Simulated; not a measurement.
`[F][In]([Cl])[SeH]` + CH₄ → `[CH3][In]([Cl])[SeH]` + H–F at 400 K and 1 bar (formal exchange of groups at the In–F bond).

Computed with an electronic-structure code on PBE0-D4/def2-TZVP structures; ΔE is electronic, products minus reactants. CBS: MP2 limit from def2 TZ/QZ plus the TZ coupled-cluster correction, frozen cores. This one scheme is used for every species. def2 core potentials past Kr. For In, Se outer-core shells are correlated without core-valence functions, which leaves a few kJ/mol of doubt a bond. Scalar relativity is left out up to krypton. Each species was taken in one conformer, which may not be the lowest.

```tsv
species	CCSD(T)/CBS energy (Eh)	H − E (kJ/mol)	S (J/(mol·K))
`[F][In]([Cl])[SeH]`	-3150.81023	58.0	395.8
CH₄	-40.46206	131.3	197.2
`[CH3][In]([Cl])[SeH]`	-3090.85366	152.2	431.7
H–F	-100.39570	36.5	182.2
```

H − E and S are ideal-gas, rigid-rotor, harmonic terms from PBE0-D4/def2-TZVP, for one conformer and one mirror image of each species. 1 Eh = 2625.50 kJ/mol, R = 8.31446 J/(mol·K).

Q: By hand: ΔE, ΔH, ΔS and ΔG.

A: ΔE = (-3090.85366) + (-100.39570) − (-3150.81023) − (-40.46206) = 0.02293 Eh = 60.2 kJ/mol. Δ(H − E) = 152.2 + 36.5 − 58.0 − 131.3 = -0.6, so ΔH = 59.6 kJ/mol. ΔS = 431.7 + 182.2 − 395.8 − 197.2 = 20.9 J/(mol·K). ΔG = 59.6 − 400 × (20.9)/1000 = 51.2 kJ/mol.

Q: By hand: the equilibrium constant, and the temperature at which ΔG would vanish if ΔH and ΔS stayed fixed.

A: log₁₀ K = −ΔG/(RT ln 10) = -6.7. ΔG = 0 at ΔH/ΔS = 2852 K, far beyond where these terms or the molecules hold.

ΔH outweighs TΔS. A doubt of 5 kJ/mol in ΔE shifts log₁₀ K by 0.7 here. Other conformers and mirror images would add mixing entropy, several J/(mol·K) or more a flexible species. Modes under 60 cm⁻¹, often nearly free rotors, make the harmonic entropy too high. These are equilibria of isolated gas molecules and say nothing of rates. Largest T1 diagnostic: 0.013 (customary marks: 0.02 for closed shells, 0.045 for open ones).

Wall-clock times of runs on species here (2 to 8 atoms): PBE0-D4/def2-TZVP relaxation (4 runs), 0.76 to 37 s each; PBE0-D4/def2-TZVP vibrational analysis (4 runs), 1.2 s to 2.4 min each. They ran on 2 to 4 threads of Arm Neoverse V1 (where recorded). Some hosts were shared, so the times are rough. The program was a development build.
